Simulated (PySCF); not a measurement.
CH₆BClO, neutral, multiplicity 1. Atoms are numbered in the order given.

```xyz
10

B      0.9997     0.1429     0.3381
H      0.9247     0.5337     1.4982
H      2.0667     0.3076    -0.2359
Cl     0.2428    -1.5078     0.0816
C     -1.3150     1.3897    -0.0013
O      0.0231     1.1829    -0.5140
H     -1.2817     1.8470     1.0080
H     -1.7581     0.3802     0.0622
H     -1.8800     2.0181    -0.7150
H      0.5076     2.0305    -0.5756
```

Geometry: PBE-D3(BJ)/def2-SVP.

Computed with PySCF with TDDFT-PBE0/def2-SVPD.

Vertical excitations. Isolated molecule, no solvent.

```json
[
 {"state": "S1", "energy (eV)": "5.87", "λ (nm)": "211", "f": "0.001", "main pairs": "HOMO→LUMO 98 %"},
 {"state": "S2", "energy (eV)": "6.87", "λ (nm)": "180", "f": "0.069", "main pairs": "HOMO−1→LUMO 98 %"},
 {"state": "S3", "energy (eV)": "7.07", "λ (nm)": "175", "f": "0.003", "main pairs": "HOMO→LUMO+1 94 %"},
 {"state": "S4", "energy (eV)": "7.66", "λ (nm)": "162", "f": "0.035", "main pairs": "HOMO→LUMO+3 80 %"},
 {"state": "S5", "energy (eV)": "7.76", "λ (nm)": "160", "f": "0.001", "main pairs": "HOMO→LUMO+2 46 %, HOMO−2→LUMO 37 %, HOMO→LUMO+3 12 %"},
 {"state": "S6", "energy (eV)": "7.77", "λ (nm)": "160", "f": "0.002", "main pairs": "HOMO−2→LUMO 53 %, HOMO→LUMO+2 40 %"},
 {"state": "S7", "energy (eV)": "7.88", "λ (nm)": "157", "f": "0.014", "main pairs": "HOMO−1→LUMO+1 93 %"},
 {"state": "S8", "energy (eV)": "8.12", "λ (nm)": "153", "f": "0.028", "main pairs": "HOMO→LUMO+4 81 %"},
 {"state": "S9", "energy (eV)": "8.21", "λ (nm)": "151", "f": "0.002", "main pairs": "HOMO−3→LUMO 95 %"},
 {"state": "S10", "energy (eV)": "8.38", "λ (nm)": "148", "f": "0.028", "main pairs": "HOMO→LUMO+5 83 %"},
 {"state": "T1", "energy (eV)": "5.78", "λ (nm)": "215", "f": "0", "main pairs": "HOMO→LUMO 96 %"},
 {"state": "T2", "energy (eV)": "6.64", "λ (nm)": "187", "f": "0", "main pairs": "HOMO−1→LUMO 96 %"},
 {"state": "T3", "energy (eV)": "6.97", "λ (nm)": "178", "f": "0", "main pairs": "HOMO→LUMO+1 85 %"},
 {"state": "T4", "energy (eV)": "7.41", "λ (nm)": "167", "f": "0", "main pairs": "HOMO→LUMO+3 53 %, HOMO→LUMO+2 25 %"}
]
```
Triplets are in the Tamm–Dancoff approximation, which puts them higher than full response would, so one can lie above its singlet here.
